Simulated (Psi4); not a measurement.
F6Si (SMILES F[Si-2](F)(F)(F)(F)F), charge -2, singlet, geometry from GFN2-xTB (a gas-phase anion, which may not be bound at this level); Psi4 with PBE0/STO-3G.

Starting point, a job that works:

Psi4 was given this input:
```
memory 2 GB

molecule {
-2 1
  F     0.39884880   -1.65434300   -0.16462041
  Si    0.00000000    0.00000000   -0.00000000
  F     1.17504728    0.40027767   -1.17561587
  F    -1.17504728   -0.40027767    1.17561587
  F     1.17610141    0.16111496    1.23038955
  F    -0.39884880    1.65434300    0.16462041
  F    -1.17610141   -0.16111496   -1.23038955
}

set basis sto-3g

energy('pbe0')
print_variables()
```

It converges to -875.47897 Eh.

Edit:
```diff
 set basis sto-3g
+set maxiter 4
```

Q: What happens when this is run?

A: maxiter is too small. The run doesn't converge: `Could not converge SCF iterations in 4 iterations.`.

Edit:
```diff
 molecule {
--2 1
+-2 3
 set basis sto-3g
+set reference uks
```

Q: What happens when this is run?

A: The multiplicity was typed as 3. The run ends without an error, but with the wrong result: -875.05218 Eh against -875.47897 Eh for the correct input (267.8 kcal/mol).

Edit:
```diff
-memory 2 GB
+memory 2 MB
```

Q: What happens when this is run?

A: The memory is far too small. The program stops before any SCF cycle: `psi4.driver.p4util.exceptions.ValidationError: set_memory(): Requested 1.91 MiB (2.0 MB); minimum 250 MiB (263 MB). Please, sir, I want some more.`.

Edit:
```diff
-energy('pbe0')
+single_point('pbe0')
 print_variables()
```

Q: What happens when this is run?

A: The driver's name is misspelt. The program stops before any SCF cycle: `NameError: name 'single_point' is not defined`.
